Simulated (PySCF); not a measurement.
Simulated Si 2p region for Si(NCO)4 (`O=C=N[Si](N=C=O)(N=C=O)N=C=O`), binding energy against the vacuum level.

Every computed line was given a Gaussian of 0.7 eV full width at half maximum and an area set by the number of equivalent atoms (split 2:1 within a doublet); the highest printed point is 100. Level of theory: delta-SCF UKS SCAN, pcX-2 on the ionised atom, pcseg-1 elsewhere, spin-free X2C (PySCF).

binding energy (eV), intensity and a bar:
```
    108.9          0 
    109.0          1 
    109.1          2 
    109.2          4 #
    109.3          9 ###
    109.4         17 #####
    109.5         30 #########
    109.6         47 ##############
    109.7         67 ####################
    109.8         84 #########################
    109.9         96 #############################
    110.0        100 ##############################
    110.1         96 #############################
    110.2         87 ##########################
    110.3         78 #######################
    110.4         69 #####################
    110.5         63 ###################
    110.6         55 #################
    110.7         47 ##############
    110.8         37 ###########
    110.9         26 ########
    111.0         17 #####
    111.1         10 ###
    111.2          5 ##
    111.3          2 #
    111.4          1 
    111.5          0 
    111.6          0
```

Q: Count the maxima, the lines and the sites behind this envelope.

A: The curve has 1 maximum (at 110.0 eV). Under it lie 2 lines from 1 inequivalent silicon site, drawn as a 2p3/2, 2p1/2 pair. At this width some lines have no maximum of their own.

Q: Decompose the envelope and assign each component. Bonds: Si1–N2, Si1–N5, Si1–N8, Si1–N11, N2–C3, C3–O4, N5–C6, C6–O7, N8–C9, C9–O10, N11–C12, C12–O13.

A: 
| position (eV) | relative area | line | atoms | environment |
| --- | --- | --- | --- | --- |
| 109.95 | 0.67 | Si 2p3/2 | Si1 | silicon bonded to 4 N |
| 110.58 | 0.33 | Si 2p1/2 | Si1 | silicon bonded to 4 N |

No satellites, vibrations or lifetime broadening are included. For 2p shells one spin-free hole was relaxed; a mean-field spin–orbit operator and the ground-state splitting of the three 2p orbitals were then diagonalised within the shell. The shell's mean is (2 × 2p3/2 + 2p1/2)/3, and the degeneracies 2j + 1 give areas of 2:1. 2p1/2 minus 2p3/2 (ligand field included): Si 0.63 eV. Isolated species at its PBE0-D3(BJ)/def2-SVP geometry, gas phase.

The run took 73 s wall, 2.9 min CPU on 2 threads, Intel Xeon Platinum 8259CL at 2.50 GHz (x86_64), on a shared host, and the process peaked at 0.97 GiB of memory.
